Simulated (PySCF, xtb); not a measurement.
Ga(H)2(F)(NH3) (FGaH₅N), SMILES N.[F][GaH2] (of its parts, which are bonded in the computed structure), neutral, multiplicity 1.

Harmonic wavenumbers (cm⁻¹) from xtb 6.7.1 with GFN2-xTB at its own minimum, in rising order: 73, 132, 259, 278, 404, 409, 466, 483, 529, 676, 1222, 1471, 1485, 1763, 1780, 3336, 3337, 3386.

**Question.** What does PBE0-D3(BJ)/def2-SVP (PySCF) give at its own minimum? (Estimate from the structure and the level; the computed values follow.)

**Answer.** 142, 161, 353, 380, 527, 580, 647, 665, 710, 755, 1166, 1608, 1633, 1963, 1972, 3486, 3618, 3650. Paired by order, the mean absolute difference is 147 cm⁻¹ and the zero-point energies are 30.7 and 34.3 kcal/mol.
